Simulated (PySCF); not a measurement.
In(F)(Cl)2(SH2) (Cl₂FH₂InS), SMILES S.[F][In]([Cl])[Cl] (of its parts, which are bonded in the computed structure), neutral, multiplicity 1.

Geometry: B3LYP-D3(BJ)/def2-SVP. The structure was generated by enumeration; whether it is a known compound was not checked. The def2 effective core potentials stand for the cores of In; spin–orbit coupling is left out.

Two levels are set side by side: PBE/def2-TZVP (PySCF) and ωB97X/def2-TZVP (PySCF). Same geometry, gas phase. Differences are taken from unrounded values.

```tsv
quantity	ωB97X
orbital gap (eV)	11.06
highest occupied level (eV)	-11.52
lowest empty level (eV)	-0.47
dipole moment (D)	3.85
mean polarisability (bohr³)	77.8
```

Q: What does PBE give, and how far is it from ωB97X? (An estimate is asked for; the answer gives what the named calculation found.)

A: 
```tsv
quantity	PBE	PBE minus ωB97X
orbital gap (eV)	4.28	-6.78
highest occupied level (eV)	-7.62	3.90
lowest empty level (eV)	-3.34	-2.87
dipole moment (D)	3.81	-0.04
mean polarisability (bohr³)	83.8	6.0
```

PBE's occupied levels lie high since its potential decays too fast outside the molecule; exact exchange lowers them and widens the gap. PBE's more diffuse valence density responds more strongly to a field. Differences between two approximate levels are no errors against the true value.

Rough cost on one machine, each run with all the roots and properties that it gave: ωB97X against PBE within a factor of 2.
